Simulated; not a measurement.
Reactions of `N[SiH](O)O`.

Computed with an electronic-structure code on PBE0-D4/def2-TZVP structures; ΔE is electronic, products minus reactants. CCSD(T)/CBS adds triple-zeta CCSD(T) − MP2 to the extrapolated MP2 energy (def2 sets, frozen cores). Small cases extrapolate CCSD(T) itself. DFT in def2-TZVPP. Open shells (•) are unrestricted, without spin–orbit coupling. Spin–orbit coupling would lower the free atoms: a little for F. Elements past krypton have def2 core potentials. Bonds to Sn are less sure, by a few kJ/mol each and by 10 to 20 or more in all where they break to atoms, as the def2 sets lack core-valence functions. One conformer a species, not always the lowest.

```csv
reaction,MP2/CBS(def2) (kJ/mol),HF/CBS(def2) (kJ/mol),B2PLYP (kJ/mol)
`N[SiH](O)O` + `N[SiH](F)[Si](N)(O)O` → `N[SiH](O)[Si](N)(O)O` + `N[SiH](O)F`,-3,0,-2
`N[SiH](O)O` + `N[SiH2][O][SnH3]` → `N[SiH2]O[Si](N)(O)O` + `[SnH4]`,-97,-108,-104
`N[SiH](O)O` + `C[SiH2][Si](F)(F)F` → `O[SiH](O)[Si](F)(F)F` + `C[SiH2]N`,44,40,43
`N[SiH](O)O` + H–F → `N[SiH](O)F` + H₂O,-46,-56,-49
`N[SiH](O)O` + F• → `N[SiH]([O])O`• + H–F,-57,-26,-60
`N[SiH](O)O` + `COC=N` → `CO[Si](N)(O)O` + `C=N`,-108,-118,-103
`N[SiH](O)O` + `FC1([SiH3])C=C1` → `O[SiH](O)[SiH3]` + `NC1(F)C=C1`,128,120,114
`N[SiH](O)O` + CH₄ → `C[SiH](O)O` + NH₃,70,78,71
`N[SiH](O)O` + `O[SiH2]F` → `O[SiH](O)O[SiH2]F` + NH₃,-65,-79,-65
`N[SiH](O)O` + `N[SiH2]S[SiH](N)Cl` → `N[SiH2]S[SiH](N)O` + `N[SiH](O)Cl`,-7,-5,-10
```

Give the CCSD(T)/CBS values in the same order. (Estimate.)

The calculation gave: -3, -100, 45, -47, -60, -111, 116, 68, -67, -7 kJ/mol.

Largest T1 diagnostic: 0.015, for `N[SiH]([O])O`•.

Extrapolated directly: `N[SiH](O)O` + H–F → `N[SiH](O)F` + H₂O; `N[SiH](O)O` + F• → `N[SiH]([O])O`• + H–F.

Wall-clock times of runs on species here (2 to 15 atoms): PBE0-D4/def2-TZVPP single point (27 runs), 0.15 to 15 s each on 2 to 4 threads, plus one NVIDIA H100 GPU for 7 of the runs; PBE0-D4/def2-TZVP vibrational analysis (17 runs), 0.8 s to 4.8 min each on 2 to 4 threads, plus one NVIDIA H100 GPU for one of the runs. They ran on various AMD EPYC and Arm Neoverse processors (where recorded). Some hosts and some GPUs were shared with other jobs. The program was a development build.
